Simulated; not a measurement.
`O[Si]([SiH3])(S)Cl` + `O[SiH2]C[SiH](O)F` → `O[SiH]([SiH3])S` + `O[Si@H](Cl)C[Si@@H](O)F`  (redistribution)

Calculated with an electronic-structure code (gas phase, PBE0-D4/def2-TZVP geometries, no zero-point term in ΔE). CCSD(T)/CBS is the MP2 limit (def2-TZVPP, def2-QZVPP) plus CCSD(T) − MP2 in def2-TZVPP, frozen cores. DFT in def2-TZVPP. B3LYP here is the variant with VWN-RPA as its local correlation; programs differ in this. One conformer a species, not always the lowest.

**Question.** Is it downhill or uphill in electronic energy at CCSD(T)/CBS, and by how much? (An estimate is asked.)

**Answer.** The program gave: Nearly level: ΔE = +2.2 kJ/mol.

**Question.** What do these levels give: PBE0-D4, ωB97X-V, B3LYP, CCSD/def2-TZVPP, HF/def2-QZVPP, MP2/def2-QZVPP? (Best estimate.)

**Answer.** The program gave: PBE0-D4 2.6, ωB97X-V 1.3, B3LYP 1.4, CCSD/def2-TZVPP 0.7, HF/def2-QZVPP -2.6, MP2/def2-QZVPP 3.5 kJ/mol.

Largest T1 diagnostic among the species: 0.012.

In def2-TZVPP, CCSD(T) changes the Hartree–Fock value by +4.0 kJ/mol (the triples alone add +1.1 kJ/mol) and MP2 changes it by +5.6 kJ/mol.

Wall times of runs on species here: PBE0-D4/def2-TZVP vibrational analysis (2 runs), 2.2 to 2.3 min each. They ran on 2 to 4 threads of AMD EPYC 9B14 (where recorded). Some shared hosts; development build.
